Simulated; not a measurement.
Polarisabilities and homonuclear dispersion coefficients (atomic units). Code: a radial shooting solver on a logarithmic mesh with Libxc functionals. Model: non-relativistic Kohn-Sham, exchange-only LDA, spin-polarised, spherical densities, point nucleus; open shells are filled with parallel spins first (spin-orbit coupling, left out, can overturn this in heavy ions). Response by self-consistent Sternheimer equations with the Hartree and adiabatic exchange-only LDA kernel. For heavy and open-shell atoms this level of theory can miss by tens of per cent. "Uncoupled" leaves out the induced potential. Quadrupole and octupole values are given only where no p, d or f shell is open. The Sternheimer factor gamma scales a distant field gradient at the nucleus by 1 - gamma.

species,configuration,alpha1 (bohr^3),"alpha1, uncoupled",alpha2 (bohr^5),alpha3 (bohr^7),C6,C8,Sternheimer gamma,recommended alpha1
Ta,[Xe] 4f14 5d3 6s2,121.1,241.8,-,-,1616,-,-,74 +/- 20
No+,[Rn] 5f14 7s1,106.2,144.7,3633,25880,1015,98450,130,-
Se+,[Ar] 3d10 4s2 4p3,15.00,23.33,-,-,94.20,-,-,-

Recommended values: Schwerdtfeger and Nagle, table of static dipole polarisabilities (2023 update), measured or computed.

Beside tabulated values, note that relativity, absent from the non-relativistic runs, is large for the heavy elements.

Time and hardware: 3 timed runs behind this needed 0.94 to 2.6 s of wall time each, on one thread (processor not recorded).
